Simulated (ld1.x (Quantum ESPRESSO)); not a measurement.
## O: ultrasoft pseudisation with PBE, non-relativistic reference atom.

```
Element                 : O (Z = 8)
Generator               : ld1.x (Quantum ESPRESSO) 7.5
Type                    : ultrasoft
Functional              : PBE
Relativity              : non-relativistic
Frozen core             : [He]
Valence charge          : 6
Reference configuration : 2s2 2p2.5 (charge +1.5)
Partial waves           : 2s (bound): rcut 0.70, rcutus 0.95 bohr; 2s channel at -1.2 Ry: rcut 0.70, rcutus 0.95 bohr; 2p (bound): rcut 1.15, rcutus 1.40 bohr; 2p channel at 1.35 Ry: rcut 1.15, rcutus 1.40 bohr
Local potential         : all-electron potential smoothed inside 1.10 bohr (lloc = -1)
Core correction         : Bessel-smoothed model core inside 0.70 bohr
Augmentation charge     : PSQ, radius 0.70 bohr
```

All-electron outer shells of the reference configuration (PBE, non-relativistic, ld1.x):

```
shell  level (eV)  outermost node (bohr)  outermost maximum (bohr)
   2s      -48.62                   0.28                      0.85
   2p      -33.46                      –                      0.77
```

Task: Estimate the cutoffs (Ry, on a coarse ladder) from which the occupation-weighted sum of valence levels, in a spherical-Bessel basis at the reference potential, stays within 10 and 1 mRy of its value at 400 Ry.

Result: 35 Ry and 70 Ry.

Task: Does the potential have ghost states?

Result: No extra level below or beside the all-electron valence levels (s, p, d, f tested).

Task: Is the overlap operator S = 1 + Σ q|β⟩⟨β| positive definite (Bessel basis up to 400 Ry)?

Result: Yes: its lowest eigenvalue is 0.36 (p channel).

Task: Which valence shell sets the plane-wave cutoff?

Result: 2p: its level needs 40 Ry to come within 1 mRy, against 21 Ry for 2s.

Test run stopped at test 1 of 7 (negative rho).

Timing: the run behind this took 0.47 s of wall time on one thread (processor not recorded).
